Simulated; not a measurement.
H-ended zinc-blende III-V and SiC nanodots of 14 non-hydrogen atoms: computed trends

14 gas-phase species were relaxed and their properties computed with PBE0-D3(BJ)/def2-SVP // PBE-D3(BJ)/def2-SVP. The level after // gave the geometry. Zinc-blende names the starting structure, which a dot need not keep: Al7As7H20 (E) relaxed to a distorted cage in which two hydrogens bridge pairs of Al atoms. Its values, the dipole included, belong to that structure, so differences between rows can reflect shape as well as composition.

Orbital energies are measured against the vacuum level. The ionisation energy is E(N − 1) − E(N) at the parent's geometry. In the def2 sets, heavy atoms carry core potentials.

A: As7Ga7H20 nanodot (34 atoms, charge 0, multiplicity 1)
B: Ga7P7H20 nanodot (34 atoms, charge 0, multiplicity 1)
C: In7P7H20 nanodot (34 atoms, charge 0, multiplicity 1)
D: As7In7H20 nanodot (34 atoms, charge 0, multiplicity 1)
E: Al7As7H20 nanodot (34 atoms, charge 0, multiplicity 1)
F: Al7P7H20 nanodot (34 atoms, charge 0, multiplicity 1)
G: Ga7Sb7H20 nanodot (34 atoms, charge 0, multiplicity 1)
H: In7Sb7H20 nanodot (34 atoms, charge 0, multiplicity 1)
I: B7P7H20 nanodot (34 atoms, charge 0, multiplicity 1)
J: Al7N7H20 nanodot (34 atoms, charge 0, multiplicity 1)
K: Ga7N7H20 nanodot (34 atoms, charge 0, multiplicity 1)
L: In7N7H20 nanodot (34 atoms, charge 0, multiplicity 1)
M: B7N7H20 nanodot (34 atoms, charge 0, multiplicity 1)
N: C7Si7H20 nanodot (34 atoms, charge 0, multiplicity 1)

```tsv
species	HOMO (eV)	LUMO (eV)	HOMO–LUMO gap (eV)	vertical ionisation energy (Delta-SCF) (eV)	dipole moment (D)
A	-6.79	-1.44	5.35	8.06	11.41
B	-6.83	-1.25	5.58	8.13	12.27
C	-6.62	-1.44	5.18	7.85	11.55
D	-6.59	-1.67	4.92	7.79	10.49
E	-6.99	-1.49	5.51	8.16	6.24
F	-7.19	-1.22	5.97	8.37	7.88
G	-6.71	-1.88	4.83	7.87	9.86
H	-6.50	-2.05	4.46	7.58	9.09
I	-6.88	-0.99	5.89	8.31	12.14
J	-6.98	-0.07	6.91	8.33	7.86
K	-6.71	-0.46	6.24	8.18	12.58
L	-6.67	-1.18	5.49	7.98	11.91
M	-6.19	-0.23	5.96	7.94	13.53
N	-7.57	0.13	7.69	8.93	1.69
```

The HOMO runs from -7.57 eV (N) to -6.19 eV (M), a spread of 1.38 eV. The LUMO runs from -2.05 eV (H) to 0.13 eV (N), a spread of 2.18 eV. The HOMO–LUMO gap runs from 4.46 eV (H) to 7.69 eV (N), a spread of 3.23 eV. The vertical ionisation energy (Delta-SCF) runs from 7.58 eV (H) to 8.93 eV (N), a spread of 1.35 eV. The dipole moment runs from 1.69 D (N) to 13.53 D (M), a spread of 11.84 D. The vertical ionisation energy (Delta-SCF) plus ε(HOMO) averages 1.30 eV, a measure of how far orbital energies of this functional are from removal energies.

PBE-D3(BJ)/def2-SVP minus the first level at the same geometries, species by species (eV):

```json
[
 {"species": "A", "HOMO–LUMO gap": "-1.71", "vertical ionisation energy (Delta-SCF)": "-0.44"},
 {"species": "B", "HOMO–LUMO gap": "-1.80", "vertical ionisation energy (Delta-SCF)": "-0.45"},
 {"species": "C", "HOMO–LUMO gap": "-1.71", "vertical ionisation energy (Delta-SCF)": "-0.43"},
 {"species": "D", "HOMO–LUMO gap": "-1.70", "vertical ionisation energy (Delta-SCF)": "-0.42"},
 {"species": "E", "HOMO–LUMO gap": "-1.70", "vertical ionisation energy (Delta-SCF)": "-0.49"},
 {"species": "F", "HOMO–LUMO gap": "-1.80", "vertical ionisation energy (Delta-SCF)": "-0.57"},
 {"species": "G", "HOMO–LUMO gap": "-1.54", "vertical ionisation energy (Delta-SCF)": "-0.38"},
 {"species": "H", "HOMO–LUMO gap": "-1.56", "vertical ionisation energy (Delta-SCF)": "-0.35"},
 {"species": "I", "HOMO–LUMO gap": "-1.92", "vertical ionisation energy (Delta-SCF)": "-0.41"},
 {"species": "J", "HOMO–LUMO gap": "-2.06", "vertical ionisation energy (Delta-SCF)": "-0.70"},
 {"species": "K", "HOMO–LUMO gap": "-2.07", "vertical ionisation energy (Delta-SCF)": "-0.60"},
 {"species": "L", "HOMO–LUMO gap": "-2.00", "vertical ionisation energy (Delta-SCF)": "-0.47"},
 {"species": "M", "HOMO–LUMO gap": "-2.26", "vertical ionisation energy (Delta-SCF)": "-0.58"},
 {"species": "N", "HOMO–LUMO gap": "-1.97", "vertical ionisation energy (Delta-SCF)": "-0.58"}
]
```

The mean shift of the HOMO–LUMO gap is -1.84 eV. The mean shift of the vertical ionisation energy (Delta-SCF) is -0.49 eV. Orbital gaps move far more with the share of exact exchange than differences of total energies do.

Limits: lone species in the gas phase, one start for each with no search for lower structures at the DFT level, no frequency check at the DFT level, no zero-point, thermal or spin–orbit terms unless named.

Codes: unnamed code.
